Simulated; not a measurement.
`CN([SiH2]O)[SiH2]Cl` → `CN[SiH2]O` + `[SiH]Cl`  (silylene formation by 1,1-elimination)

Isolated molecules relaxed with PBE0-D4/def2-TZVP; ΔE leaves out vibrations. CCSD(T)/CBS is the MP2 limit (def2-TZVPP, def2-QZVPP) plus CCSD(T) − MP2 in def2-TZVPP, frozen cores. This one scheme is used for every species. Functionals use def2-TZVPP. B3LYP here is the variant with VWN-RPA as its local correlation; programs differ in this. One conformer a species, not always the lowest.

| level | ΔE (kJ/mol) | difference from CCSD(T)/CBS |
| --- | --- | --- |
| r2SCAN-D4 | 276.3 | 12.7 |
| PBE0-D4 | 266.1 | 2.5 |
| B3LYP-D4 | 254.6 | -9.0 |
| ωB97X-V | 271.4 | 7.8 |
| ωB97M-V | 255.9 | -7.7 |
| B2PLYP | 249.5 | -14.1 |
| PBE | 234.0 | -29.6 |
| PBE0 | 251.7 | -11.9 |
| HF/def2-TZVPP | 245.9 | -17.7 |
| SCS-MP2/def2-TZVPP | 267.6 | 4.0 |
| CCSD(T)/def2-TZVPP | 258.6 | -5.0 |
| HF/def2-QZVPP | 246.8 | -16.8 |
| SCS-MP2/def2-QZVPP | 271.0 | 7.4 |
| HF/CBS(def2) | 247.0 | -16.6 |
| MP2/CBS(def2) | 284.9 | 21.3 |
| CCSD/CBS(def2) | 260.0 | -3.6 |
| CCSD(T)/CBS | 263.6 | 0 |

Largest T1 diagnostic among the species: 0.013.

The D4 term adds +26.0 kJ/mol with B3LYP and +14.4 kJ/mol with PBE0; it sums over pairs of atoms, weighted by their polarisabilities, and B3LYP, whose exchange is more repulsive, gets the larger term. In def2-TZVPP, CCSD(T) changes the Hartree–Fock value by +12.7 kJ/mol (the triples alone add +3.6 kJ/mol) and MP2 changes it by +34.0 kJ/mol.

CCSD(T)/CBS has its own doubt, a few kJ/mol and more with outer-core shells, so smaller differences from it don't rank the levels.

Wall times of runs on species here (3 to 14 atoms): PBE0-D4/def2-TZVPP single point (3 runs), 0.91 to 3 s each on 2 threads, plus one NVIDIA H100 GPU for one of the runs; PBE0-D4/def2-TZVP vibrational analysis (2 runs), 11 s to 2.4 min each on 2 threads. They ran on AMD EPYC 7R13 or Arm Neoverse V2 (where recorded). Some hosts and some GPUs were shared, and the program was a development build.
